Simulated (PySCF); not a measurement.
Species: C6H10N2S.
Structure used (GFN2-xTB), in Å, numbered top down from 1:
```xyz
19
C6H10N2S angstrom
C     -2.4205   -1.4437   -0.0628
N     -1.2344   -0.9370   -0.7216
C     -0.6476    0.2272   -0.2146
C     -1.3533    1.4365    0.0227
C     -0.5508    2.4571    0.4063
S      1.1021    1.9853    0.5095
C      0.6997    0.3602    0.0151
N      1.6582   -0.6404   -0.1343
C      3.0426   -0.2336   -0.0581
H     -2.2456   -1.7469    0.9794
H     -2.7860   -2.3049   -0.6205
H     -3.1915   -0.6757   -0.0703
H     -0.5363   -1.6570   -0.8640
H     -2.4144    1.5396   -0.1140
H     -0.8155    3.4720    0.6239
H      1.4720   -1.4451    0.4580
H      3.2211    0.5323   -0.8125
H      3.3176    0.1787    0.9222
H      3.6728   -1.0954   -0.2719
```

Probes without a nucleus sit at each ring's centroid and 1 Å off its mean plane on both sides; NICS is minus the shielding there, NICSzz its component along the normal. Level: GIAO PBE0/pcSseg-1 (PySCF, non-relativistic, gas phase) on the GFN2-xTB geometry, one conformer.

Ring bond lengths (Å), with Mayer bond orders in brackets: C3–C4 1.420 (1.25), C4–C5 1.354 (1.60), C5–S6 1.722 (1.14), S6–C7 1.746 (1.11), C7–C3 1.373 (1.47).

Task: What do the NICS probes read (ppm)?

Result: 
```csv
ring,type,NICS(0),"NICS(1), two faces","NICS(1)zz, two faces",rms pucker (Å),"centre to ring atoms, mean (Å)"
C3–C4–C5–S6–C7,5-membered ring with S; formal bonds all aromatic,-13.1,-10.1 / -10.3,-21.6 / -22.9,0.00,1.29
```

Task: What do they say, and how far can they be read as aromaticity?

Result: 
- C3–C4–C5–S6–C7: mean NICS(1)zz -22.2 ppm, shielded. The ring is flat and has no four-coordinate atom; by the NICS criterion it is aromatic.

Task: What does the geometric index give? HOMA = 1 − mean of α(R − Ropt)² over the ring bonds, with Krygowski's 1993 parameters (CC: Ropt 1.388 Å, α 257.7 Å⁻²; CS: Ropt 1.677 Å, α 94.09 Å⁻²).

Result: 
- C3–C4–C5–S6–C7: HOMA 0.75; the largest term is that of S6–C7, α(R − Ropt)² = 0.44. The geometric and the magnetic index point the same way.

Task: What field does 9.4 T along the ring normal induce along that normal at the second NICS(1) probe listed for ring C3–C4–C5–S6–C7, 1 Å off the ring?

Result: NICSzz × B0 = -22.9 ppm × 9.4 T = -215 μT, against the applied field.

Task: What are the shieldings of the ring atoms and their hydrogens in the same run (means over atoms taken as equivalent)?

Result: 
```csv
atoms,environment,σ isotropic (ppm),"principal values of the symmetric part, first atom (ppm)"
C3,aromatic carbon bearing nitrogen,48.2,"-8.6, 33.5, 119.7"
C4,aromatic CH carbon,62.6,"-16.8, 50.7, 154.0"
C5,aromatic CH next to a ring sulfur,67.6,"-23.6, 73.0, 153.2"
S6,thiophene-type sulfur,337.6,"203.0, 332.2, 477.6"
C7,aromatic carbon bearing nitrogen,45.9,"-4.3, 45.2, 97.0"
H14,aromatic hydrogen,24.83,"20.8, 25.6, 28.1"
H15,aromatic hydrogen,25.17,"22.0, 25.0, 28.6"
```

The PBE0/pcSseg-1 NMR shielding run behind this (19 atoms in its input) took 39 s of wall time on one thread of Arm Neoverse V1, with a peak memory of 0.94 GiB. The host was shared, so the time is rough.
